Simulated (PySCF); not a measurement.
Charge on either side of a bond

Compound: C7H13FOSi.
SMILES with atom numbers: `[CH2:1]=[CH:2][C@@:3]1([C@@H:4]([F:5])[O:6][CH3:7])[CH2:8][CH2:9][SiH2:10]1` (hydrogens: H11, H12 on C1; H13 on C2; H14 on C4; H15, H16, H17 on C7; H18, H19 on C8; H20, H21 on C9; H22, H23 on Si10)

Structure used (GFN2-xTB), in Å, numbered top down from 1:
```
atom  x, y, z in Å
C1    -2.7555   -1.1940   -0.6714
C2    -1.4684   -1.3796   -0.4274
C3    -0.4881   -0.3030   -0.1429
C4     0.9270   -0.8352   -0.1309
F5     1.3430   -1.1986   -1.4123
O6     1.7652    0.1409    0.3532
C7     3.0945   -0.2741    0.5914
C8    -0.5820    0.9699   -1.0206
C9    -0.5815    2.0745    0.0549
Si10  -0.7453    0.7830    1.4422
H11   -3.2002   -0.2131   -0.6939
H12   -3.4185   -2.0203   -0.8595
H13   -1.0765   -2.3898   -0.4025
H14    1.0105   -1.7703    0.4566
H15    3.1184   -1.1095    1.3007
H16    3.6114    0.5846    1.0139
H17    3.5816   -0.5793   -0.3390
H18    0.2575    1.0430   -1.7100
H19   -1.4993    0.9692   -1.6051
H20   -1.3893    2.7935   -0.0618
H21    0.3538    2.6282    0.0692
H22    0.2391    0.7094    2.5141
H23   -2.1022    0.5976    1.9641
```

Atomic charges (e) from the PBE0/pcSseg-1 density (PySCF):

| atom | Mulliken | IAO | Hirshfeld | ESP-fitted |
| --- | --- | --- | --- | --- |
| C1 | -0.1468 | -0.3381 | -0.1113 | -0.5329 |
| C2 | -0.0797 | -0.1280 | -0.0451 | -0.0765 |
| C3 | -0.7263 | -0.2479 | -0.0797 | -0.1531 |
| C4 | +0.5685 | +0.3529 | +0.1216 | +0.2785 |
| F5 | -0.3421 | -0.3448 | -0.1231 | -0.2528 |
| O6 | -0.5287 | -0.3759 | -0.1043 | -0.1339 |
| C7 | -0.0209 | -0.2093 | -0.0360 | -0.3145 |
| C8 | -0.0815 | -0.2480 | -0.0731 | -0.0943 |
| C9 | -0.4745 | -0.5410 | -0.1664 | -0.3536 |
| Si10 | +0.7088 | +0.7491 | +0.3357 | +0.4055 |
| H11 | +0.1104 | +0.1389 | +0.0424 | +0.2246 |
| H12 | +0.1150 | +0.1525 | +0.0447 | +0.1986 |
| H13 | +0.0929 | +0.1402 | +0.0408 | +0.1360 |
| H14 | +0.0848 | +0.1097 | +0.0324 | +0.0592 |
| H15 | +0.0944 | +0.1281 | +0.0422 | +0.1194 |
| H16 | +0.1259 | +0.1630 | +0.0556 | +0.1465 |
| H17 | +0.1174 | +0.1457 | +0.0423 | +0.1474 |
| H18 | +0.1346 | +0.1502 | +0.0339 | +0.0921 |
| H19 | +0.1258 | +0.1420 | +0.0389 | +0.0960 |
| H20 | +0.1345 | +0.1433 | +0.0335 | +0.1073 |
| H21 | +0.1461 | +0.1543 | +0.0348 | +0.0902 |
| H22 | -0.0758 | -0.1123 | -0.0777 | -0.0979 |
| H23 | -0.0826 | -0.1245 | -0.0820 | -0.0919 |

**Question.** Cut each of the bonds C1–C2, C2–C3, C4–C3, O6–C4 and C7–O6 in turn and sum the charges on the side of the atom named first.

**Answer.** In e; the other side holds the opposite charge:

| bond cut | piece | atoms | Mulliken | IAO | Hirshfeld | ESP-fitted |
| --- | --- | --- | --- | --- | --- | --- |
| C1–C2 | CH2 | 3 | +0.079 | -0.047 | -0.024 | -0.110 |
| C2–C3 | C2H3 | 5 | +0.092 | -0.035 | -0.028 | -0.050 |
| C4–C3 | C2H4FO | 8 | +0.099 | -0.031 | +0.031 | +0.050 |
| O6–C4 | CH3O | 5 | -0.212 | -0.148 | 0.000 | -0.035 |
| C7–O6 | CH3 | 4 | +0.317 | +0.227 | +0.104 | +0.099 |

Extremes among these pieces. Mulliken: lowest CH3O at O6, highest CH3 at C7; IAO: lowest CH3O at O6, highest CH3 at C7; Hirshfeld: lowest C2H3 at C2, highest CH3 at C7; ESP-fitted: lowest CH2 at C1, highest CH3 at C7.

**Question.** Do the schemes agree better on the pieces than on the single atoms at the cuts?

**Answer.** The spread between schemes averages 0.178 e for the pieces and 0.334 e for the atoms named first; it is smaller for the piece at 4 of the 5 cuts. On average they agree better on the pieces. The sign differs between schemes (beyond ±0.03 e) for CH2 at C1, C2H3 at C2 and C2H4FO at C4.

Geometry: GFN2-xTB, one conformer, isolated molecule.

The PBE0/pcSseg-1 NMR shielding run behind this (23 atoms in its input) took 49 s of wall time on one thread of Arm Neoverse V2, with a peak memory of 1 GiB. The host was shared with other jobs.
